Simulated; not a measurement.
Start from `CN(C)[SiH2]S` and change one atom or group to get `CN(C)C=O`.

PBE0-D4/def2-TZVP geometries, multiplicity 1. Each molecule was computed in one conformer, which needn't be the lowest.

| property | `CN(C)[SiH2]S` |
| --- | --- |
| LUMO energy (B3LYP/def2-TZVPP) / eV | 0.11 |
| HOMO energy (PBE0/def2-TZVPP) / eV | -6.57 |
| HOMO energy (PBE/def2-TZVPP) / eV | -5.31 |
| HOMO–LUMO gap (PBE0/def2-TZVPP) / eV | 6.96 |
| HOMO–LUMO gap (ωB97M-V/def2-TZVPP) / eV | 10.84 |
| LUMO energy (PBE/def2-TZVPP) / eV | -0.47 |

**Question.** What does the change do to each property? (An estimate is asked.)

**Answer.** The program gave:
```json
{"property": "LUMO energy (B3LYP/def2-TZVPP) / eV", "`CN(C)C=O`": "0.36", "shift": "0.25"}
{"property": "HOMO energy (PBE0/def2-TZVPP) / eV", "`CN(C)C=O`": "-7.13", "shift": "-0.56"}
{"property": "HOMO energy (PBE/def2-TZVPP) / eV", "`CN(C)C=O`": "-5.80", "shift": "-0.49"}
{"property": "HOMO–LUMO gap (PBE0/def2-TZVPP) / eV", "`CN(C)C=O`": "7.78", "shift": "0.82"}
{"property": "HOMO–LUMO gap (ωB97M-V/def2-TZVPP) / eV", "`CN(C)C=O`": "11.84", "shift": "1.00"}
{"property": "LUMO energy (PBE/def2-TZVPP) / eV", "`CN(C)C=O`": "-0.43", "shift": "0.04"}
```

With PBE0 the HOMO falls by 0.56 eV and the LUMO rises by 0.27 eV, so the gap widens by about 0.83 eV. PBE moves the HOMO by -0.49 eV and ωB97M-V by -0.55 eV.

B3LYP here is the variant with VWN-RPA as its local correlation; programs differ in this.

Positive LUMOs are unbound, so they and the gaps depend on the basis.

Wall times of runs on species here (12 to 14 atoms): PBE0-D4/def2-TZVPP single point (2 runs), 2.5 to 4 s each; B97M-V/def2-TZVPP single point, 7 s; wB97M-V/def2-TZVPP single point (2 runs), 8 to 16 s each; PBE0-D4/def2-TZVP relaxation (2 runs), 18 to 31 s each; PBE0-D4/def2-TZVP vibrational analysis, 1.8 min. They ran on 4 threads of Arm Neoverse V2. The hosts were shared, so the times are rough. The program was a development build.
